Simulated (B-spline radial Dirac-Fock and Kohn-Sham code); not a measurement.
# Electron momentum distribution of Cf⁷²⁺: Compton profiles

System: the Cf⁷²⁺ ion, [Ar] 3d8.

The run's input, task.json:

```json
{"items": [{
  "Z": 98,
  "q": 72,
  "cfg": [[1, 0, 2], [2, 0, 2], [2, 1, 6], [3, 0, 2], [3, 1, 6], [3, 2, 8]],
  "A": 251,
  "rrms": 5.8435,
  "do": ["scatter"],
  "s": [0.0, 0.09, 0.11, 0.13, 0.16, 0.2, 0.24, 0.3, 0.36, 0.44, 0.54, 0.66, 0.81, 0.99, 1.22, 1.49, 1.82, 2.23, 2.73, 3.34, 4.09, 5.01, 6.13],
  "pz": [0, 0.1, 0.2, 0.3, 0.4, 0.5, 0.6, 0.8, 1.0, 1.2, 1.4, 1.6, 1.8, 2.0, 2.5, 3.0, 4.0, 5.0, 7.0, 10.0, 15.0, 20.0, 30.0, 40.0, 60.0, 100.0],
  "hv_scatter": [1000, 8047.8, 10000, 20000, 30000, 100000, 200000, 500000]
}]}
```

Launch: `python xray_run.py task.json out`

These are calculated numbers from a radial atomic solver; the model is the impulse approximation on Dirac-Fock orbitals of the configuration average with a finite nucleus. pz is in atomic units of momentum; subshell profiles are per electron, for a selection of subshells; open shells are spread over both j values by their weights.

```
 pz   J total   J 2s1/2   J 3s1/2   J 3d5/2
  0    0.6083    0.0241    0.0507    0.0221
  1    0.6069    0.0240    0.0501    0.0221
1.2    0.6063    0.0240    0.0498    0.0221
1.4    0.6056    0.0240    0.0495    0.0221
1.6    0.6047    0.0239    0.0491    0.0221
1.8    0.6037    0.0239    0.0487    0.0221
  2    0.6027    0.0238    0.0482    0.0221
2.5    0.5995    0.0237    0.0469    0.0221
  3    0.5955    0.0235    0.0453    0.0221
  4    0.5855    0.0231    0.0414    0.0221
  5    0.5726    0.0226    0.0370    0.0221
  7    0.5384    0.0214    0.0275    0.0219
 10    0.4704    0.0189    0.0151    0.0212
 15    0.3418    0.0141   0.00542    0.0177
 20    0.2345   0.00950   0.00418    0.0122
 30    0.1135   0.00341   0.00297   0.00400
 40   0.06017   0.00114   0.00100   0.00110
 60   0.02146  0.000569  0.000141  9.42e-05
100  0.005460  0.000379  0.000100  2.02e-06
```

J(0) = 0.6083. The 3p3/2 subshell gives the largest part, 22 %.

Mean momentum ⟨p⟩ by subshell (a.u.): 1s1/2 127, 2s1/2 45.1, 2p1/2 58.0, 2p3/2 44.8, 3s1/2 22.9, 3p1/2 27.0, 3p3/2 23.2, 3d3/2 27.7, 3d5/2 26.5.
